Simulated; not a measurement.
Results of a calculation; reference values are marked as such.
The nobelium ion No4+, 98 electrons, occupied as [Xe] 4f14 5d10 5f12 6p6 7s2 (not the ground configuration).

Level of theory: scalar-relativistic Kohn-Sham, LDA (Slater exchange, Perdew-Wang correlation), spin-unpolarised, spherical densities, point nucleus (a radial shooting solver on a logarithmic mesh with Libxc functionals).

Energy parts (eV):
| part | energy |
|---|---|
| total | -994999.39 |
| kinetic | 1237954.74 |
| electron-nucleus | -2576507.81 |
| Hartree | 358577.28 |
| exchange-correlation | -15023.61 |

Orbitals (lengths in bohr, moments of r in powers of bohr; r(90%) holds 90 % of the orbital's charge):
| orbital | occ. | eigenvalue (eV) | r(90%) | <r^4> | <r> | <1/r> |
|---|---|---|---|---|---|---|
| 1s | 2 | -150431.7 | 0.0217 | 1.095e-07 | 0.01158 | 151.3 |
| 2s | 2 | -29360.41 | 0.0764 | 0.00001420 | 0.04859 | 35.65 |
| 2p | 6 | -23314.42 | 0.0770 | 0.00001474 | 0.04693 | 27.62 |
| 3s | 2 | -7692.144 | 0.185 | 0.0005009 | 0.1259 | 12.95 |
| 3p | 6 | -6055.000 | 0.199 | 0.0006596 | 0.1329 | 10.74 |
| 3d | 10 | -4872.886 | 0.188 | 0.0005181 | 0.1216 | 9.831 |
| 4s | 2 | -2116.481 | 0.386 | 0.009639 | 0.2699 | 5.673 |
| 4p | 6 | -1585.090 | 0.427 | 0.01435 | 0.2961 | 4.811 |
| 4d | 10 | -1134.893 | 0.451 | 0.01754 | 0.3058 | 4.336 |
| 4f | 14 | -685.1449 | 0.451 | 0.01738 | 0.2946 | 3.996 |
| 5s | 2 | -539.4702 | 0.766 | 0.1524 | 0.5439 | 2.643 |
| 5p | 6 | -367.3600 | 0.880 | 0.2636 | 0.6199 | 2.225 |
| 5d | 10 | -210.9715 | 1.03 | 0.4902 | 0.7114 | 1.877 |
| 5f | 12 | -67.1950 | 1.46 | 1.982 | 0.9444 | 1.383 |
| 6p | 6 | -79.8087 | 2.01 | 7.178 | 1.415 | 0.9182 |
| 7s | 2 | -39.9896 | 3.50 | 66.08 | 2.504 | 0.5112 |

The highest occupied level is 7s at -39.990 eV. The density falls to 0.001 e/bohr^3 at r = 3.90 bohr.

Timing: the run behind this took 0.21 s (wall time) on one thread (processor not recorded).
